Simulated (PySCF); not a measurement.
Computed properties of Si(All)(F)(H)2 (C3H7FSi), SMILES C=CC[SiH2]F

Si(All)(F)(H)2 (C3H7FSi), SMILES C([SiH2]F)C=C. Geometry optimised at B3LYP-D3(BJ)/def2-SVP. One conformer was computed; it need not be the lowest. All values are computed for the isolated molecule unless a solvent is named; none is compared with measurement here.

**Structure.** All 30 harmonic modes at B3LYP-D3(BJ)/def2-SVP (PySCF) are real, so it is a minimum. With heavy atoms numbered as in [SiH2:1]([F:2])[CH2:3][CH:4]=[CH2:5], the shortest bond between them is C4–C5 at 1.338 Å and the longest Si1–C3 at 1.883 Å.

**Vibrations.** The strongest infrared lines (harmonic, unscaled, degenerate partners summed) lie at 929 cm⁻¹ (206 km/mol, H 63 %, C 18 %, Si 13 %), 2250 cm⁻¹ (123 km/mol, H 96 %), 971 cm⁻¹ (123 km/mol, H 82 %, Si 12 %). The softest mode is at 62 cm⁻¹ and the zero-point energy is 56.5 kcal/mol.

**Electronic structure.** HF/def2-TZVP (PySCF) places the frontier levels at -9.79 and 3.31 eV, a gap of 13.10 eV, and gives a dipole moment of 1.64 D and a mean polarisability of 58.1 bohr³. PBE/def2-TZVP (PySCF) at the same geometry gives -6.29 and -1.25 eV, so its gap is 8.06 eV narrower. An orbital gap is neither the optical nor the fundamental gap.

**Excitations.** TDA-PBE0/def2-SVPD (PySCF) has S1 at 6.52 eV (190 nm, f = 0.114, bright); the most intense of the 10 singlets computed lies at 7.26 eV (f = 0.27). T1 (TDA) is at 4.13 eV, 2.39 eV under S1. TDA-PBE/def2-SVPD (PySCF) puts S1 at 5.87 eV. No vertical singlet excitation falls in the visible range (under 3.1 eV).

**NMR.** GIAO shifts at B3LYP/pcSseg-1 (PySCF) (non-relativistic, atoms alike by connectivity averaged): ¹³C from 26.3 to 139.1 ppm against TMS; ¹H from 2.3 to 6.0 ppm against TMS; ²⁹Si at -3.0 ppm against TMS; ¹⁹F at -215.6 ppm against CFCl3.
